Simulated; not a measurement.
Basis-set extrapolation for C₃H₇AlS (PBE0-D4/def2-TZVP geometry, frozen core). Multiplicity 1, RHF reference.

|  | def2-TZVPP | def2-QZVPP |
| --- | --- | --- |
| HF | -757.146975 | -757.170770 |
| MP2 correlation | -0.764558 | -0.817402 |
| CCSD(T) correlation | -0.855304 | not run |

Energies in hartree. Use E(X) = E(∞) + A·exp(−7.88·√X) for Hartree–Fock and E(X) = E(∞) + B·X^(−2.97) for correlation, with X = 3 and 4, and add CCSD(T) minus MP2 of the smaller set to the MP2 limit.

Problem. What is the CCSD(T) energy at the basis-set limit?

Solution. HF limit: -757.170770 + (-0.023795) × 0.13774 = -757.17405. MP2 limit: -0.817402 + (-0.052844) × 0.74074 = -0.85655. Higher-order term: -0.855304 − (-0.764558) = -0.09075. Total: -758.12135 hartree, 312.6 kJ/mol below CCSD(T)/def2-TZVPP.

Wall times of runs on this molecule (12 atoms): PBE0-D4/def2-TZVPP single point, 3 s; CCSD(T)/def2-TZVPP single point, 2.7 min. They ran on 4 threads of Arm Neoverse V2. The hosts were shared, so the times are rough. The program was a development build.
